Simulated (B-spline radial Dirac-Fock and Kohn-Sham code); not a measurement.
## Relativistic shifts of the levels of Cf⁵⁺

System: the Cf⁵⁺ ion, configuration [Rn] 5f7.

Both columns are ΔSCF binding energies of the configuration average from a B-spline atomic structure program: non-relativistic Hartree-Fock with a point nucleus, and Dirac-Fock with a finite nucleus and the Coulomb interaction alone, averaged over the two j levels with weights 2j+1.

```
shell  Hartree-Fock (eV)  Dirac-Fock (eV)  shift (eV)  shift (%)
   1s           115258.7         135931.9   +20673.27     +17.94
   2s            20452.6          26228.3    +5775.70     +28.24
   2p            19805.7          21808.5    +2002.82     +10.11
   3s             5373.1           6874.4    +1501.29     +27.94
   3p             5053.2           5631.8     +578.54     +11.45
   3d             4461.8           4429.6      -32.19      -0.72
   4s             1486.2           1905.2     +418.91     +28.19
   4p             1334.1           1489.1     +155.01     +11.62
   4d             1051.3           1038.1      -13.22      -1.26
   4f              656.0            605.5      -50.55      -7.71
   5s              392.4            499.3     +106.88     +27.23
   5p              328.7            362.8      +34.17     +10.40
   5d              214.4            206.6       -7.78      -3.63
   5f              83.30            72.23      -11.07     -13.29
   6s              104.7            127.0      +22.33     +21.33
   6p              82.42            87.95       +5.53      +6.70
```

Relativity binds 1s, 2s, 2p, 3s, 3p, 4s, 4p, 5s, 5p, 6s, 6p more strongly, among those listed most of all 2s in relative terms, and 3d, 4d, 4f, 5d, 5f more weakly, because the contracted s and p shells screen the nucleus better.

Values without a named source are computed, but for edge energies of neutral atoms, which are taken from tables.
